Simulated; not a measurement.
Geometry optimisation, DFT PBE, scalar-relativistic, plane waves, PAW.

Input file:

```yaml
crystal:
  lattice:
    - [7.67918, 0.0, 0.0]
    - [0.0, 7.67918, 0.0]
    - [0.0, 0.0, 19.79802]
  atoms:
    - { symbol: H, position: [0.409392, 0.0, 0.0505101] }
    - { symbol: H, position: [0.090608, 0.0, 0.0505101] }
    - { symbol: H, position: [0.909392, 0.0, 0.0505101] }
    - { symbol: H, position: [0.590608, 0.0, 0.0505101] }
    - { symbol: H, position: [0.409392, 0.5, 0.0505101] }
    - { symbol: H, position: [0.090608, 0.5, 0.0505101] }
    - { symbol: H, position: [0.909392, 0.5, 0.0505101] }
    - { symbol: H, position: [0.590608, 0.5, 0.0505101] }
    - { symbol: Si, position: [0.25, 0.0, 0.0942266] }
    - { symbol: Si, position: [0.75, 0.0, 0.0942266] }
    - { symbol: Si, position: [0.25, 0.5, 0.0942266] }
    - { symbol: Si, position: [0.75, 0.5, 0.0942266] }
    - { symbol: Si, position: [0.25, 0.25, 0.1627941] }
    - { symbol: Si, position: [0.75, 0.25, 0.1627941] }
    - { symbol: Si, position: [0.25, 0.75, 0.1627941] }
    - { symbol: Si, position: [0.75, 0.75, 0.1627941] }
    - { symbol: Si, position: [0.0, 0.25, 0.2313615] }
    - { symbol: Si, position: [0.5, 0.25, 0.2313615] }
    - { symbol: Si, position: [0.0, 0.75, 0.2313615] }
    - { symbol: Si, position: [0.5, 0.75, 0.2313615] }
    - { symbol: Si, position: [0.0, 0.0, 0.299929] }
    - { symbol: Si, position: [0.5, 0.0, 0.299929] }
    - { symbol: Si, position: [0.0, 0.5, 0.299929] }
    - { symbol: Si, position: [0.5, 0.5, 0.299929] }
    - { symbol: Si, position: [0.25, 0.0969069, 0.3634454] }
    - { symbol: Si, position: [0.75, 0.0969069, 0.3634454] }
    - { symbol: Si, position: [0.25, 0.4030931, 0.3634454] }
    - { symbol: Si, position: [0.75, 0.4030931, 0.3634454] }
    - { symbol: F, position: [0.75, 0.0192055, 0.4443889] }
    - { symbol: F, position: [0.25, 0.4807945, 0.4443889] }
    - { symbol: F, position: [0.75, 0.4807945, 0.4443889] }
    - { symbol: C, position: [-0.0082549, 0.4892861, 0.4469144], spin: 1.0 }
    - { symbol: F, position: [-0.1436843, 0.4899698, 0.4863123] }
    - { symbol: F, position: [0.1271745, 0.4886023, 0.4863123] }
magnetization:
  spin_polarized: true
basis:
  ecutwfc: 420.0
kpoints:
  mp_grid: { grid: [2, 2, 1] }
hamiltonian:
  xc: pbe
  pseudopotentials: { kind: paw, paw: { folder: soft_1 } }
scf:
  occupations: { method: gaussian, width: 0.05 }
  lower_state_search: "off"
relax:
  f_tol: 0.03
  max_steps: 60
  adjacent_minimum: "off"
  constraints: [{ sites: [0, 1, 2, 3, 4, 5, 6, 7, 8, 9, 10, 11] }]
```

Launched with:

```bash
$ dft run input.yaml --threads 4 --pin off --max-ram 10240MiB --backend cpu --events-out ev --progress --plain --runs-dir out
```

**Question.** Where does it end, and by what steps?

**Answer.** It did not converge within its limit. The force dipped under the threshold on the way, but the program's further checks kept it going. Limits of this set-up: coarse k mesh, thin slab, slab without dipole correction, no dispersion correction for a molecule that may bind weakly, a typed lattice constant that wasn't relaxed here. After 60 steps the energy has fallen by 30.824 eV; F33 moved furthest, 4.57 Å. The start is strongly strained (largest force component 31 eV/Å), so its close contacts needn't be bonds. Parted: F30–F34 (1.26 → 2.82 Å), F31–F33 (1.17 → 4.57 Å). Joined: Si25–C32 (3.97 → 1.90 Å).

```
step  energy less start (eV)  largest force component (eV/Å)  accepted
   0                  0.0000                          31.239       yes
   3                -26.9512                           3.115       yes
   6                -28.7482                           0.599       yes
   9                -29.0925                           0.231       yes
  12                -29.2320                           0.108       yes
  15                -29.2696                           0.125       yes
  18                -29.2726                           0.054       yes
  21                -29.2763                           0.229       yes
  24                -29.2762                           0.415        no
  27                -29.2826                           0.100       yes
  30                -29.2900                           0.251       yes
  33                -29.2958                           0.039       yes
  36                -29.3008                           0.258       yes
  39                -29.3048                           0.010       yes
  42                -29.2727                           0.876        no
  45                -29.3116                           0.188       yes
  48                -29.3203                           0.152       yes
  51                -29.3470                           0.149       yes
  54                -29.4504                           0.358       yes
  57                -30.1691                           0.956       yes
  60                -30.8243                           0.515       yes
```

```xyz
34
Lattice="7.6792 0.0000 0.0000 0.0000 7.6792 0.0000 0.0000 0.0000 19.7980" Properties=species:S:1:pos:R:3
H 3.144 0.000 1.000
H 0.696 0.000 1.000
H 6.983 0.000 1.000
H 4.535 0.000 1.000
H 3.144 3.840 1.000
H 0.696 3.840 1.000
H 6.983 3.840 1.000
H 4.535 3.840 1.000
Si 1.920 0.000 1.865
Si 5.759 0.000 1.865
Si 1.920 3.840 1.865
Si 5.759 3.840 1.865
Si 1.888 1.920 3.178
Si 5.717 1.913 3.185
Si 1.904 5.766 3.271
Si 5.735 5.780 3.280
Si -0.040 1.943 4.507
Si 3.789 1.904 4.534
Si -0.019 5.804 4.675
Si 3.805 5.803 4.698
Si -0.051 0.114 5.989
Si 3.738 0.091 6.069
Si -0.043 3.814 5.944
Si 3.832 3.790 5.936
Si 1.757 0.874 7.316
Si 5.694 0.724 7.184
Si 1.893 3.279 7.145
Si 5.734 3.155 7.172
F 5.689 0.196 8.728
F 1.932 4.034 8.587
F 5.733 3.723 8.696
C 1.224 0.692 9.128
F 0.758 -0.415 9.711
F 1.279 1.686 10.010
```

Time of the run: 17 min on 4 threads of Arm Neoverse V2, with other jobs on the host, peak memory 2.7 GiB.
